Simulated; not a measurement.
Reactions of H8O2Si3 (`O[SiH]([SiH3])O[SiH3]`).

Gas-phase electronic energies from the program, PBE0-D4/def2-TZVP geometries. CBS: MP2 limit from def2 TZ/QZ plus the TZ coupled-cluster correction, frozen cores. This one scheme is used for every species. Functionals use def2-TZVPP. Elements past krypton have def2 core potentials. For Sn outer-core shells are correlated without core-valence functions, which leaves a few kJ/mol of doubt a bond. One conformer a species, not always the lowest.

```json
{"reaction": "`O[SiH]([SiH3])O[SiH3]` + NH₃ → `N[SiH]([SiH3])O[SiH3]` + H₂O", "CCSD(T)/CBS(def2) (kcal/mol)": "9.3"}
{"reaction": "`O[SiH]([SiH3])O[SiH3]` + `O[Si]F` → `F[Si]O[SiH3]` + `O[SiH](O)[SiH3]`", "CCSD(T)/CBS(def2) (kcal/mol)": "0.9"}
{"reaction": "`O[SiH]([SiH3])O[SiH3]` + `[AlH2][B]([SiH3])O[SiH3]` → `[AlH2][SiH]([SiH3])O[SiH3]` + `OB([SiH3])O[SiH3]`", "CCSD(T)/CBS(def2) (kcal/mol)": "?"}
{"reaction": "`O[SiH]([SiH3])O[SiH3]` → `O[Si]O[SiH3]` + SiH₄", "CCSD(T)/CBS(def2) (kcal/mol)": "?"}
{"reaction": "`O[SiH]([SiH3])O[SiH3]` + `[AlH3]` → `[AlH2][SiH]([SiH3])O[SiH3]` + H₂O", "CCSD(T)/CBS(def2) (kcal/mol)": "24.3"}
{"reaction": "`O[SiH]([SiH3])O[SiH3]` + H–F → `F[SiH]([SiH3])O[SiH3]` + H₂O", "CCSD(T)/CBS(def2) (kcal/mol)": "-10.6"}
{"reaction": "`O[SiH]([SiH3])O[SiH3]` + `CC[O][SnH3]` → `[SiH3]C[O][SnH3]` + `CO[SiH](O)[SiH3]`", "CCSD(T)/CBS(def2) (kcal/mol)": "44.3"}
{"reaction": "`O[SiH]([SiH3])O[SiH3]` + `N[SiH3]` → `O[SiH]([SiH3])N[SiH3]` + `O[SiH3]`", "CCSD(T)/CBS(def2) (kcal/mol)": "11.6"}
{"reaction": "`O[SiH]([SiH3])O[SiH3]` + `C=CCN` → `C=CCN[SiH3]` + `O[SiH](O)[SiH3]`", "CCSD(T)/CBS(def2) (kcal/mol)": "?"}
{"reaction": "`O[SiH]([SiH3])O[SiH3]` + `C=C[Si](N)(N)F` → `F[SiH]([SiH3])O[SiH3]` + `C=C[Si](N)(N)O`", "CCSD(T)/CBS(def2) (kcal/mol)": "1.2"}
```

Q: Fill in the missing values. (Estimate.)

A: the program gave: `O[SiH]([SiH3])O[SiH3]` + `[AlH2][B]([SiH3])O[SiH3]` → `[AlH2][SiH]([SiH3])O[SiH3]` + `OB([SiH3])O[SiH3]`: -16.5 kcal/mol; `O[SiH]([SiH3])O[SiH3]` → `O[Si]O[SiH3]` + SiH₄: +29.5 kcal/mol; `O[SiH]([SiH3])O[SiH3]` + `C=CCN` → `C=CCN[SiH3]` + `O[SiH](O)[SiH3]`: +12.0 kcal/mol.

Largest T1 diagnostic: 0.015, for `O[Si]F`.

Wall-clock times of runs on species here (2 to 14 atoms): PBE0-D4/def2-TZVPP single point (25 runs), 0.15 to 10 s each on 2 to 4 threads, plus one NVIDIA H100 GPU for 4 of the runs; PBE0-D4/def2-TZVP vibrational analysis (19 runs), 0.8 s to 4.2 min each on 2 to 4 threads, plus one NVIDIA H100 GPU for 2 of the runs. They ran on various AMD EPYC, Arm Neoverse and Intel Xeon processors (where recorded). Some hosts and some GPUs were shared, and the program was a development build.
